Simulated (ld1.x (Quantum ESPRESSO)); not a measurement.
Building the PAW potential for americium (LDA (PZ), fully relativistic).

Input for ld1.x (Quantum ESPRESSO) 7.5:

```
&input
   title='Am', zed=95., rel=2, dft='PZ', iswitch=3,
   config='[Rn] 5f7 6d0 7s2 7p0', rel_dist='average',
   nld=7, rlderiv=4.70, eminld=-6.0, emaxld=5.0, deld=0.02
 /
 &inputp
   pseudotype=3, lpaw=.true., tm=.true., lloc=-2, rcloc=2.70,
   nlcc=.true., new_core_ps=.true., rcore=0.85,
   which_augfun='BG', rmatch_augfun=1.15,
   file_pseudopw='Am.UPF', file_wfcaegen='ae.wfc', file_wfcncgen='nc.wfc', file_beta='beta', file_chi='chi', file_wfcusgen='us.wfc'
 /
8
6S  1  0   2.00   0.00  1.80  2.25  0.0
7S  2  0   2.00   0.00  1.80  2.25  0.0
6P  2  1   6.00   0.00  2.40  2.75  0.0
7P  3  1   0.00   0.00  2.40  2.75  0.0
6D  3  2   0.00   0.00  3.15  4.35  0.0
6D  3  2   0.00   0.70  3.15  4.35  0.0
5F  4  3   7.00   0.00  1.15  1.50  0.0
5F  4  3   0.00   1.35  1.15  1.50  0.0
 &test
   configts(1)='5f7 6s2 6p6 6d0 7s2 7p0'
 /
```

Command:

```bash
ld1.x < Am.in > Am.out
```

Output (shortened: banner, matrices, multipoles, cross overlaps and the repeated all-electron block are left out):

```
Program LD1 v.7.5
 classical turning point too close to mesh           7           0          -1
 classical turning point too close to mesh           7           1           1
 classical turning point too close to mesh           7           1          -2
 classical turning point too close to mesh           5           3           3
 classical turning point too close to mesh           5           3          -4
 classical turning point too close to mesh           6           2           2
 classical turning point too close to mesh           6           2          -3
 classical turning point too close to mesh           7           1          -2
 state nlj           5           3   2.5000000000000000       not converged
 state nlj           5           3   3.5000000000000000       not converged
 state nlj           6           2   1.5000000000000000       not converged
 state nlj           6           2   2.5000000000000000       not converged
 state nlj           7           1  0.50000000000000000       not converged
 state nlj           7           1   1.5000000000000000       not converged
 state nlj           5           3   2.5000000000000000       not converged
 state nlj           5           3   3.5000000000000000       not converged
 state nlj           6           2   1.5000000000000000       not converged
 state nlj           6           2   2.5000000000000000       not converged
 state nlj           7           1  0.50000000000000000       not converged
 state nlj           7           1   1.5000000000000000       not converged
     --------------------------- All-electron run ----------------------------

     Am
     dirac relativistic calculation

     atomic number is 95.00
     dft =PZ   lsd =0 sic =0 latt =0  beta=0.20 tr2=1.0E-14
     Exchange-correlation= PZ
                           (   1   1   0   0   0   0   0)
     mesh =1293 r(mesh) =  99.09937 a.u. xmin = -7.00 dx = 0.01250
     1 Ry =  13.60569312 eV, c = 137.03599908

     n l j   nl                  e(Ry)          e(Ha)          e(eV)
     Spin orbit split results
     1 0 0.5 1S 1( 2.00)     -9205.3483     -4602.6741   -125245.1440
     2 0 0.5 2S 1( 2.00)     -1740.3368      -870.1684    -23678.4880
     2 1 0.5 2P 1( 2.00)     -1679.7031      -839.8515    -22853.5249
     2 1 1.5 2P 1( 4.00)     -1349.3727      -674.6864    -18359.1512
     3 0 0.5 3S 1( 2.00)      -443.7079      -221.8540     -6036.9539
     3 1 0.5 3P 1( 2.00)      -416.1908      -208.0954     -5662.5643
     3 1 1.5 3P 1( 4.00)      -339.4343      -169.7171     -4618.2387
     4 0 0.5 4S 1( 2.00)      -115.0249       -57.5124     -1564.9929
     4 1 0.5 4P 1( 2.00)      -102.5316       -51.2658     -1395.0133
     4 1 1.5 4P 1( 4.00)       -82.1757       -41.0878     -1118.0570
     3 2 1.5 3D 1( 4.00)      -296.4751      -148.2375     -4033.7490
     3 2 2.5 3D 1( 6.00)      -281.1924      -140.5962     -3825.8182
     5 0 0.5 5S 1( 2.00)       -25.8448       -12.9224      -351.6361
     5 1 0.5 5P 1( 2.00)       -20.8700       -10.4350      -283.9502
     5 1 1.5 5P 1( 4.00)       -15.8306        -7.9153      -215.3862
     4 2 1.5 4D 1( 4.00)       -62.4726       -31.2363      -849.9833
     4 2 2.5 4D 1( 6.00)       -58.7723       -29.3862      -799.6382
     6 0 0.5 6S 1( 2.00)        -3.7345        -1.8672       -50.8099
     5 2 1.5 5D 1( 4.00)        -8.5835        -4.2918      -116.7849
     5 2 2.5 5D 1( 6.00)        -7.8348        -3.9174      -106.5979
     4 3 2.5 4F 1( 6.00)       -32.8102       -16.4051      -446.4055
     4 3 3.5 4F 1( 8.00)       -31.8191       -15.9095      -432.9206
     6 1 0.5 6P 1( 2.00)        -2.2943        -1.1472       -31.2157
     6 1 1.5 6P 1( 4.00)        -1.5097        -0.7548       -20.5402
     5 3 2.5 5F 1( 3.00)        -0.2395        -0.1197        -3.2584
     5 3 3.5 5F 1( 4.00)        -0.1546        -0.0773        -2.1035
     6 2 1.5 6D 1( 0.00)        -0.1212        -0.0606        -1.6495
     6 2 2.5 6D 1( 0.00)        -0.0903        -0.0451        -1.2284
     7 0 0.5 7S 1( 2.00)        -0.3005        -0.1502        -4.0884
     7 1 0.5 7P 1( 0.00)        -0.1067        -0.0533        -1.4515
     7 1 1.5 7P 1( 0.00)        -0.0647        -0.0323        -0.8797
     Averaged results
     1 0     1S 1( 2.00)     -9205.3483     -4602.6741   -125245.1440
     2 0     2S 1( 2.00)     -1740.3368      -870.1684    -23678.4880
     2 1     2P 1( 6.00)     -1459.4828      -729.7414    -19857.2757
     3 0     3S 1( 2.00)      -443.7079      -221.8540     -6036.9539
     3 1     3P 1( 6.00)      -365.0198      -182.5099     -4966.3472
     4 0     4S 1( 2.00)      -115.0249       -57.5124     -1564.9929
     4 1     4P 1( 6.00)       -88.9610       -44.4805     -1210.3758
     3 2     3D 1(10.00)      -287.3055      -143.6528     -3908.9905
     5 0     5S 1( 2.00)       -25.8448       -12.9224      -351.6361
     5 1     5P 1( 6.00)       -17.5104        -8.7552      -238.2408
     4 2     4D 1(10.00)       -60.2524       -30.1262      -819.7763
     6 0     6S 1( 2.00)        -3.7345        -1.8672       -50.8099
     5 2     5D 1(10.00)        -8.1343        -4.0671      -110.6727
     4 3     4F 1(14.00)       -32.2438       -16.1219      -438.6998
     6 1     6P 1( 6.00)        -1.7712        -0.8856       -24.0987
     5 3     5F 1( 7.00)        -0.1910        -0.0955        -2.5985
     6 2     6D 1( 0.00)        -0.1027        -0.0513        -1.3968
     7 0     7S 1( 2.00)        -0.3005        -0.1502        -4.0884
     7 1     7P 1( 0.00)        -0.0787        -0.0393        -1.0703

     final scf error:  6.6E-15 reached in  42 iterations

     Etot =  -61011.629821 Ry,  -30505.814910 Ha, -830105.512273 eV

     Ekin =   76293.400837 Ry,   38146.700419 Ha, 1038024.599101 eV
     Encl = -158979.124672 Ry,  -79489.562336 Ha,-2163021.183248 eV
     Eh   =   22660.758756 Ry,   11330.379378 Ha,  308315.329574 eV
     Exc  =    -986.664742 Ry,    -493.332371 Ha,  -13424.257700 eV

     normalization and overlap integrals

     s(1S/1S) =  1.000000  <r> =   0.0130  <r2> =    0.0002  r(max) =   0.0076
     s(2S/2S) =  1.000000  <r> =   0.0537  <r2> =    0.0035  r(max) =   0.0460
     s(2P/2P) =  1.000000  <r> =   0.0433  <r2> =    0.0024  r(max) =   0.0332
     s(2P/2P) =  1.000000  <r> =   0.0540  <r2> =    0.0036  r(max) =   0.0422
     s(3S/3S) =  1.000000  <r> =   0.1402  <r2> =    0.0227  r(max) =   0.1298
     s(3P/3P) =  1.000000  <r> =   0.1314  <r2> =    0.0203  r(max) =   0.1205
     s(3P/3P) =  1.000000  <r> =   0.1506  <r2> =    0.0264  r(max) =   0.1382
     s(4S/4S) =  1.000000  <r> =   0.3038  <r2> =    0.1044  r(max) =   0.2890
     s(4P/4P) =  1.000000  <r> =   0.3016  <r2> =    0.1037  r(max) =   0.2854
     s(4P/4P) =  1.000000  <r> =   0.3391  <r2> =    0.1306  r(max) =   0.3194
     s(3D/3D) =  1.000000  <r> =   0.1296  <r2> =    0.0197  r(max) =   0.1076
     s(3D/3D) =  1.000000  <r> =   0.1351  <r2> =    0.0213  r(max) =   0.1118
     s(5S/5S) =  1.000000  <r> =   0.6261  <r2> =    0.4385  r(max) =   0.5967
     s(5P/5P) =  1.000000  <r> =   0.6488  <r2> =    0.4730  r(max) =   0.6118
     s(5P/5P) =  1.000000  <r> =   0.7291  <r2> =    0.5970  r(max) =   0.6846
     s(4D/4D) =  1.000000  <r> =   0.3343  <r2> =    0.1288  r(max) =   0.3076
     s(4D/4D) =  1.000000  <r> =   0.3454  <r2> =    0.1372  r(max) =   0.3194
     s(6S/6S) =  1.000000  <r> =   1.3872  <r2> =    2.1528  r(max) =   1.2632
     s(5D/5D) =  1.000000  <r> =   0.8090  <r2> =    0.7437  r(max) =   0.7380
     s(5D/5D) =  1.000000  <r> =   0.8372  <r2> =    0.7967  r(max) =   0.7566
     s(4F/4F) =  1.000000  <r> =   0.3314  <r2> =    0.1283  r(max) =   0.2681
     s(4F/4F) =  1.000000  <r> =   0.3368  <r2> =    0.1323  r(max) =   0.2715
     s(6P/6P) =  1.000000  <r> =   1.5566  <r2> =    2.7323  r(max) =   1.3787
     s(6P/6P) =  1.000000  <r> =   1.8274  <r2> =    3.7794  r(max) =   1.5819
     s(5F/5F) =  1.000000  <r> =   1.3405  <r2> =    2.3082  r(max) =   0.9475
     s(5F/5F) =  1.000000  <r> =   1.4082  <r2> =    2.6057  r(max) =   0.9715
     s(6D/6D) =  1.000000  <r> =   3.4321  <r2> =   14.5601  r(max) =   2.3599
     s(6D/6D) =  1.000000  <r> =   3.7776  <r2> =   17.7568  r(max) =   2.5437
     s(7S/7S) =  1.000000  <r> =   4.0256  <r2> =   18.3953  r(max) =   3.3910
     s(7P/7P) =  1.000000  <r> =   5.4410  <r2> =   34.0837  r(max) =   4.4643
     s(7P/7P) =  1.000000  <r> =   6.4902  <r2> =   48.5733  r(max) =   5.3181

     ------------------------ End of All-electron run ------------------------

     --------------------- Generating PAW atomic setup --------------------

      Generating local potential from pseudized AE potential:
      Matching radius rcloc =   2.7000
      Enforcing V''(0)=0 (lloc=-2)

      Local pseudo, rcloc= 2.708 Estimated cut-off energy=     4.46 Ry

      Computing core charge for nlcc:

       r > 0.86 : true rho core
      Core charge pseudized with two Bessel functions
      Integrated core pseudo-charge :  30.14

     Fully relativistic calculation: |psi|^2

     Wfc 6S LC norm =  0.99966911 SC norm =  0.00033089 missing  0.00000000
     Speed at rcutus      0.494 a.u.,  v/c =  0.003604,  (v/c)^2 = -0.00001299

     Wfc 7S LC norm =  0.99996489 SC norm =  0.00003444 missing  0.00000067
     Speed at rcutus      0.443 a.u.,  v/c =  0.003236,  (v/c)^2 =  0.00001047

     Wfc 6P LC norm =  0.99973897 SC norm =  0.00026103 missing  0.00000000
     Speed at rcutus      0.287 a.u.,  v/c =  0.002095,  (v/c)^2 = -0.00000439

     Wfc 6P LC norm =  0.99981150 SC norm =  0.00018850 missing  0.00000001
     Speed at rcutus      0.259 a.u.,  v/c =  0.001890,  (v/c)^2 = -0.00000357

     Wfc 7P LC norm =  0.99998234 SC norm =  0.00001758 missing  0.00000008
     Speed at rcutus      0.294 a.u.,  v/c =  0.002148,  (v/c)^2 =  0.00000462

     Wfc 7P LC norm =  0.99998751 SC norm =  0.00001103 missing  0.00000147
     Speed at rcutus      0.151 a.u.,  v/c =  0.001102,  (v/c)^2 =  0.00000121

     Wfc 6D LC norm =  0.99994643 SC norm =  0.00005356 missing  0.00000001
     Speed at rcutus      0.204 a.u.,  v/c =  0.001491,  (v/c)^2 =  0.00000222

     Wfc 6D LC norm =  0.99995619 SC norm =  0.00004263 missing  0.00000118
     Speed at rcutus      0.227 a.u.,  v/c =  0.001655,  (v/c)^2 =  0.00000274

     Wfc 5F LC norm =  0.99963401 SC norm =  0.00036599 missing  0.00000000
     Speed at rcutus      1.619 a.u.,  v/c =  0.011815,  (v/c)^2 =  0.00013960

     Wfc 5F LC norm =  0.99965696 SC norm =  0.00034299 missing  0.00000005
     Speed at rcutus      1.643 a.u.,  v/c =  0.011992,  (v/c)^2 =  0.00014381
      Wfc-us  6S rcutus= 2.273  Estimated cut-off energy=    10.85 Ry
      Wfc-us  7S rcutus= 2.273  Estimated cut-off energy=    21.78 Ry
      Wfc-us  6P rcutus= 2.776  Estimated cut-off energy=    11.42 Ry
      Wfc-us  6P rcutus= 2.776  Estimated cut-off energy=    11.04 Ry
      Wfc-us  7P rcutus= 2.776  Estimated cut-off energy=    21.29 Ry
      Wfc-us  7P rcutus= 2.776  Estimated cut-off energy=    20.11 Ry
      Wfc-us  6D rcutus= 4.354  Estimated cut-off energy=     6.12 Ry
      Wfc-us  6D rcutus= 4.354  Estimated cut-off energy=     6.07 Ry
      Wfc-us  6D rcutus= 4.354  Estimated cut-off energy=     5.37 Ry
      Wfc-us  6D rcutus= 4.354  Estimated cut-off energy=    11.53 Ry
      Wfc-us  5F rcutus= 1.486  Estimated cut-off energy=    71.28 Ry
      Wfc-us  5F rcutus= 1.486  Estimated cut-off energy=    71.11 Ry
      Wfc-us  5F rcutus= 1.486  Estimated cut-off energy=    83.68 Ry
      Wfc-us  5F rcutus= 1.486  Estimated cut-off energy=    81.45 Ry

     Required augmentation: BG   radius:    1.150000
     Message from routine us2paw:
     WARNING: using Bloechl style augmentation functions is not a good idea, as analytical overlap are not implemented in pwscf: use BESSEL or GAUSS instead.
     Message from routine us2paw:
     WARNING: using Bloechl style augmentation functions is not a good idea, as analytical overlap are not implemented in pwscf: use BESSEL or GAUSS instead.
     Message from routine us2paw:
     WARNING: using Bloechl style augmentation functions is not a good idea, as analytical overlap are not implemented in pwscf: use BESSEL or GAUSS instead.
     Message from routine us2paw:
     WARNING: using Bloechl style augmentation functions is not a good idea, as analytical overlap are not implemented in pwscf: use BESSEL or GAUSS instead.
     [... 1 repeated lines left out ...]
     WARNING: using Bloechl style augmentation functions is not a good idea, as analytical overlap are not implemented in pwscf: use BESSEL or GAUSS instead.
     [... 1 repeated lines left out ...]
     WARNING: using Bloechl style augmentation functions is not a good idea, as analytical overlap are not implemented in pwscf: use BESSEL or GAUSS instead.
     [... 1 repeated lines left out ...]
     WARNING: using Bloechl style augmentation functions is not a good idea, as analytical overlap are not implemented in pwscf: use BESSEL or GAUSS instead.
     [... 1 repeated lines left out ...]
     WARNING: using Bloechl style augmentation functions is not a good idea, as analytical overlap are not implemented in pwscf: use BESSEL or GAUSS instead.
     [... 1 repeated lines left out ...]
     WARNING: using Bloechl style augmentation functions is not a good idea, as analytical overlap are not implemented in pwscf: use BESSEL or GAUSS instead.
     [... 1 repeated lines left out ...]
     WARNING: using Bloechl style augmentation functions is not a good idea, as analytical overlap are not implemented in pwscf: use BESSEL or GAUSS instead.
     [... 1 repeated lines left out ...]
     WARNING: using Bloechl style augmentation functions is not a good idea, as analytical overlap are not implemented in pwscf: use BESSEL or GAUSS instead.
     [... 1 repeated lines left out ...]
     WARNING: using Bloechl style augmentation functions is not a good idea, as analytical overlap are not implemented in pwscf: use BESSEL or GAUSS instead.
     [... 1 repeated lines left out ...]
     WARNING: using Bloechl style augmentation functions is not a good idea, as analytical overlap are not implemented in pwscf: use BESSEL or GAUSS instead.
     [... 1 repeated lines left out ...]
     WARNING: using Bloechl style augmentation functions is not a good idea, as analytical overlap are not implemented in pwscf: use BESSEL or GAUSS instead.
     [... 1 repeated lines left out ...]
     WARNING: using Bloechl style augmentation functions is not a good idea, as analytical overlap are not implemented in pwscf: use BESSEL or GAUSS instead.
     [... 1 repeated lines left out ...]
     WARNING: using Bloechl style augmentation functions is not a good idea, as analytical overlap are not implemented in pwscf: use BESSEL or GAUSS instead.
     [... 1 repeated lines left out ...]
     WARNING: using Bloechl style augmentation functions is not a good idea, as analytical overlap are not implemented in pwscf: use BESSEL or GAUSS instead.
     [... 1 repeated lines left out ...]
     WARNING: using Bloechl style augmentation functions is not a good idea, as analytical overlap are not implemented in pwscf: use BESSEL or GAUSS instead.
     [... 1 repeated lines left out ...]
     WARNING: using Bloechl style augmentation functions is not a good idea, as analytical overlap are not implemented in pwscf: use BESSEL or GAUSS instead.
     [... 1 repeated lines left out ...]
     WARNING: using Bloechl style augmentation functions is not a good idea, as analytical overlap are not implemented in pwscf: use BESSEL or GAUSS instead.
     [... 1 repeated lines left out ...]
     WARNING: using Bloechl style augmentation functions is not a good idea, as analytical overlap are not implemented in pwscf: use BESSEL or GAUSS instead.
     [... 1 repeated lines left out ...]
     WARNING: using Bloechl style augmentation functions is not a good idea, as analytical overlap are not implemented in pwscf: use BESSEL or GAUSS instead.
     [... 1 repeated lines left out ...]
     WARNING: using Bloechl style augmentation functions is not a good idea, as analytical overlap are not implemented in pwscf: use BESSEL or GAUSS instead.
     [... 1 repeated lines left out ...]
     WARNING: using Bloechl style augmentation functions is not a good idea, as analytical overlap are not implemented in pwscf: use BESSEL or GAUSS instead.
     [... 1 repeated lines left out ...]
     WARNING: using Bloechl style augmentation functions is not a good idea, as analytical overlap are not implemented in pwscf: use BESSEL or GAUSS instead.
     [... 1 repeated lines left out ...]
     WARNING: using Bloechl style augmentation functions is not a good idea, as analytical overlap are not implemented in pwscf: use BESSEL or GAUSS instead.
     [... 1 repeated lines left out ...]
     WARNING: using Bloechl style augmentation functions is not a good idea, as analytical overlap are not implemented in pwscf: use BESSEL or GAUSS instead.
     [... 1 repeated lines left out ...]
     WARNING: using Bloechl style augmentation functions is not a good idea, as analytical overlap are not implemented in pwscf: use BESSEL or GAUSS instead.
     [... 1 repeated lines left out ...]
     WARNING: using Bloechl style augmentation functions is not a good idea, as analytical overlap are not implemented in pwscf: use BESSEL or GAUSS instead.
     Gaussians generated with zeta:    25.000000

     Estimated PAW energy =-1125.088501 Ryd

     ------------------- End of pseudopotential generation -------------------

 classical turning point too close to mesh           7           0          -1
 classical turning point too close to mesh           7           1           1
 classical turning point too close to mesh           7           1          -2
 classical turning point too close to mesh           5           3           3
 classical turning point too close to mesh           5           3          -4
 classical turning point too close to mesh           6           2           2
 classical turning point too close to mesh           6           2          -3
 classical turning point too close to mesh           7           1          -2
 state nlj           5           3   2.5000000000000000       not converged
 state nlj           5           3   3.5000000000000000       not converged
 state nlj           6           2   1.5000000000000000       not converged
 state nlj           6           2   2.5000000000000000       not converged
 state nlj           7           1  0.50000000000000000       not converged
 state nlj           7           1   1.5000000000000000       not converged
 state nlj           5           3   2.5000000000000000       not converged
 state nlj           5           3   3.5000000000000000       not converged
 state nlj           6           2   1.5000000000000000       not converged
 state nlj           6           2   2.5000000000000000       not converged
 state nlj           7           1  0.50000000000000000       not converged
 state nlj           7           1   1.5000000000000000       not converged
     Computing logarithmic derivative in   4.72276
     Computing logarithmic derivative in   4.72276
     Computing the partial wave expansion
     R is outside the sphere for l=    0 j= 0.50
     R is outside the sphere for l=    0 j= 0.50
     R is outside the sphere for l=    1 j= 0.50
     R is outside the sphere for l=    1 j= 0.50
     R is outside the sphere for l=    1 j= 1.50
     R is outside the sphere for l=    1 j= 1.50
     R is outside the sphere for l=    2 j= 1.50
     R is outside the sphere for l=    2 j= 1.50
     R is outside the sphere for l=    2 j= 2.50
     R is outside the sphere for l=    2 j= 2.50
     R is outside the sphere for l=    3 j= 2.50
     R is outside the sphere for l=    3 j= 2.50
     R is outside the sphere for l=    3 j= 3.50
     R is outside the sphere for l=    3 j= 3.50

     ---------------------- Testing the pseudopotential ----------------------

     Am
     dirac relativistic calculation

     atomic number is 95.00   valence charge is 17.00
     dft = SLA  PZ   NOGX NOGC   lsd =0 sic =0 latt =0  beta=0.20 tr2=1.0E-14
     mesh =1293 r(mesh) =  99.09937 xmin = -7.00 dx = 0.01250

     n l  j  nl             e AE (Ry)       e PS (Ry)    De AE-PS (Ry)
     4 3 2.5 5F   1( 3.00)       -0.23949       -0.23949        0.00000
     4 3 3.5 5F   1( 4.00)       -0.15460       -0.15460        0.00000
     1 0 0.5 6S   1( 2.00)       -3.73446       -3.73446        0.00000
     2 1 0.5 6P   1( 2.00)       -2.29431       -2.29431        0.00000
     2 1 1.5 6P   1( 4.00)       -1.50968       -1.50968        0.00000
     3 2 1.5 6D   1( 0.00)       -0.12124       -0.12124       -0.00000
     3 2 2.5 6D   1( 0.00)       -0.09029       -0.09029        0.00000
     2 0 0.5 7S   1( 2.00)       -0.30049       -0.30049        0.00000
     3 1 0.5 7P   1( 0.00)       -0.10668       -0.10668       -0.00000
     3 1 1.5 7P   1( 0.00)       -0.06466       -0.06466       -0.00000

     eps = 7.7E-16  iter =  8

     Etot =  -61011.629821 Ry,  -30505.814910 Ha, -830105.512273 eV
     Etotps = -1125.088501 Ry,    -562.544250 Ha,  -15307.608879 eV

     Ekin =     357.129569 Ry,     178.564785 Ha,    4858.995322 eV
     Encl =    -647.574594 Ry,    -323.787297 Ha,   -8810.701198 eV
     Ehrt =     152.021267 Ry,      76.010633 Ha,    2068.354705 eV
     Ecxc =    -986.664743 Ry,    -493.332371 Ha,  -13424.257708 eV
     (Ecc =     -96.594495 Ry,     -48.297248 Ha,   -1314.235061 eV)

     ---------------------- End of pseudopotential test ----------------------
```

Generation and configuration tests took about 3 s on one core of a shared server CPU.
